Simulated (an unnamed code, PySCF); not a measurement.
C5H9NO, SMILES CN1CCCC1=O.

Coordinates come from a B3LYP-D3(BJ)/def2-SVP optimisation. One conformer was computed; it need not be the lowest.

Vertical ionisation energy (IE) and electron affinity (EA) in eV. Rows of orbital energies are one-electron estimates. Where ΔSCF, EOM or ADC give a negative EA the extra electron is unbound and the value depends on the basis.

| level | IE | EA |
|---|---|---|
| −ε(HOMO), −ε(LUMO), PBE0/def2-TZVP (PySCF) | 6.90 | -0.81 |
| −ε(HOMO), −ε(LUMO), PBE/def2-TZVP (PySCF) | 5.52 | 0.25 |
| ΔSCF, CAM-B3LYP/def2-SVPD (unnamed code), final states of multiplicity 2 and 2 | 9.05 | -1.70 |
| ΔSCF, PBE/def2-SVPD (unnamed code), final states of multiplicity 2 and 2 | ___ | ___ |

### Question
Complete the blanks. (An estimate is asked for; the answer gives what the named calculation found.)

### Answer

- ΔSCF, PBE/def2-SVPD (unnamed code), final states of multiplicity 2 and 2, IE: 8.71
- ΔSCF, PBE/def2-SVPD (unnamed code), final states of multiplicity 2 and 2, EA: -1.40

### Question
What vertical singlet–triplet gap does ΔSCF give with CAM-B3LYP/def2-SVPD (unnamed code) and with PBE/def2-SVPD (unnamed code)? (Estimate from the structure and the level; the computed values follow.)

### Answer
5.23 and 5.00 eV (triplet above singlet where positive).
